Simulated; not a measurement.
Calculated with an electronic-structure code (gas phase, PBE0-D4/def2-TZVP geometries, no zero-point term in ΔE). CBS: MP2 limit from def2 TZ/QZ plus the TZ coupled-cluster correction, frozen cores. This one scheme is used for every species. DFT in def2-TZVPP. Each species was taken in one conformer, which may not be the lowest.

Consider the formal exchange of groups at the Al–N bond: `[CH3][AlH][NH][SiH2]C` + `BO` → `[CH3][AlH][BH]O` + `C[SiH2]N`.

```csv
level,ΔE (kJ/mol)
PBE-D4,145.0
RPA@PBE/def2-TZVPP,156.2
SCS-MP2/def2-TZVPP,167.8
MP2/CBS(def2),169.0
```

Q: What does CCSD(T)/CBS give? (An estimate is asked.)

A: the program gave: +159.3 kJ/mol. The listed levels differ from it by -14.3, -3.1, 8.5, 9.7 kJ/mol.

Largest T1 diagnostic among the species: 0.014.

From BLYP to BHLYP (50 % exact exchange), in def2-TZVPP and without D4, ΔE moves by +10.0 kJ/mol. The D4 term adds +5.0 kJ/mol with B3LYP and +2.9 kJ/mol with PBE0; it sums over pairs of atoms, weighted by their polarisabilities, and B3LYP, whose exchange is more repulsive, gets the larger term.

B3LYP here is the variant with VWN-RPA as its local correlation; programs differ in this.

CCSD(T)/CBS has its own doubt, a few kJ/mol and more with outer-core shells, so smaller differences from it don't rank the levels.

Wall-clock times of runs on species here (5 to 15 atoms): PBE-D4/def2-TZVPP single point (4 runs), 0.75 to 3.3 s each; PBE0-D4/def2-TZVP vibrational analysis (4 runs), 13 s to 2.4 min each. They ran on 2 to 4 threads of Arm Neoverse V1 or Intel Xeon 6975P-C (where recorded). Some hosts were shared with other jobs. The program was a development build.
